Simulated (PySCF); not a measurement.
Calculation: PBE-D3(BJ)/def2-TZVP // PBE0-D3(BJ)/def2-TZVP (PySCF). Isolated molecules, 0 K electronic values unless said otherwise. One relaxed conformer stands for a flexible species; it need not be the lowest. 

Reference species (SMILES): `BBC#N` (neutral, multiplicity 1).

The S1 oscillator strength is 0.003 and the HOMO comes out as -7.72 eV.

Changed species: `C=BB=N`.

Question: Give the shifts of the S1 oscillator strength and HOMO.

Answer: the S1 oscillator strength stays essentially unchanged; the HOMO goes up by 1.92 eV, to -5.80 eV.
